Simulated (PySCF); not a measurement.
Numbering as in the mapped SMILES `[CH3:1][N:2]([CH3:3])[Si@@H:4]([CH3:5])[N:6]([CH3:7])[SiH3:8]` (H(Xn): hydrogen on atom n).

All values are calculated (PySCF): GIAO PBE0/pcSseg-1 shieldings, coordinates at the GFN2-xTB level. No relativistic terms, rapidly exchanging positions averaged, gas phase, one conformer.

Predict the 2D correlation tables (HSQC, COSY, HMBC).

Results:



HSQC (one-bond C–H):
```csv
δH,δC
2.71 (H(C7)),31.8 (C7)
2.55 (H(C1)/H(C3)),38.7 (C1/C3)
0.14 (H(C5)),-2.5 (C5)
```

COSY cross peaks (H two or three bonds apart, from the bond graph; peaks can be absent where the dihedral angle is near 90°):
```csv
δH,δH
4.96 (H(Si4)),0.14 (H(C5))
```

HMBC (two and three bonds, from the bond graph):
```csv
δH,δC
4.96 (H(Si4)),"38.7 (C1/C3), 31.8 (C7), -2.5 (C5)"
4.65 (H(Si8)),31.8 (C7)
2.55 (H(C1)/H(C3)),38.7 (C1/C3)
```

Shifts are taken against calculated references (same method and geometry level): $^{1}$H (σ = 31.72 ppm), $^{13}$C (σ = 186.93 ppm) against TMS.

Short H···H contacts in this conformer between protons four or more bonds apart (candidates for NOE cross peaks, intensity ∝ r⁻⁶): H(C3)···H(C5) 2.48 Å, H(C7)···H(Si8) 2.54 Å, H(Si4)···H(Si8) 2.63 Å, H(C1)···H(C7) 2.74 Å.

Shifts are as computed. Against solution values, carbons near 30 ppm lie about +3 ppm off and those near 130 ppm about +5 ppm. Of 1309 compounds with measured shifts, 239 miss one by over three times the rms of a fit or turn the order of signals round; such compounds aren't used in these exercises.

Time and hardware: the PBE0/pcSseg-1 NMR shielding run behind this (24 atoms in its input) took 1.8 min (wall time) on one thread of Arm Neoverse N1, with a peak memory of 1.1 GiB. The host was shared with other jobs, which can slow a run.
